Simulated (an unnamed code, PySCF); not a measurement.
Input for the unnamed code:
Unnamed-code input:
```yaml
crystal:
  periodic: [false, false, false]
  atoms:
    - {symbol: C, position_ang: [-0.51390156, 0.07626767, 0.02223563]}
    - {symbol: O, position_ang: [0.76449148, -0.11345749, -0.03307821]}
    - {symbol: H, position_ang: [-1.00021609, -0.07494676, 1.06091615]}
    - {symbol: H, position_ang: [-0.87862308, 1.13345583, -0.27366344]}
    - {symbol: H, position_ang: [-1.15368332, -0.60845513, -0.65604075]}
basis:
  gaussian:
    orbitals: def2-SVPD
hamiltonian:
  xc: {name: wB97M-V}
total_charge: -1
accuracy: high
```

Give the equivalent PySCF input.

Several could match; the one computed here: 
```python
from pyscf import gto, scf, dft

mol = gto.M(
    atom='''
C    -0.513902    0.076268    0.022236
O     0.764491   -0.113457   -0.033078
H    -1.000216   -0.074947    1.060916
H    -0.878623    1.133456   -0.273663
H    -1.153683   -0.608455   -0.656041
''',
    basis='def2-svpd',
    charge=-1,
    spin=0,
    verbose=4,
)

mf = dft.RKS(mol)
mf.xc = 'wb97m_v'
mf.grids.atom_grid = (99, 590)
mf.grids.prune = None
mf.kernel()
```

Both were run: the unnamed code gave -114.969805 Eh and PySCF -114.969805 Eh, 0.000 mEh apart.
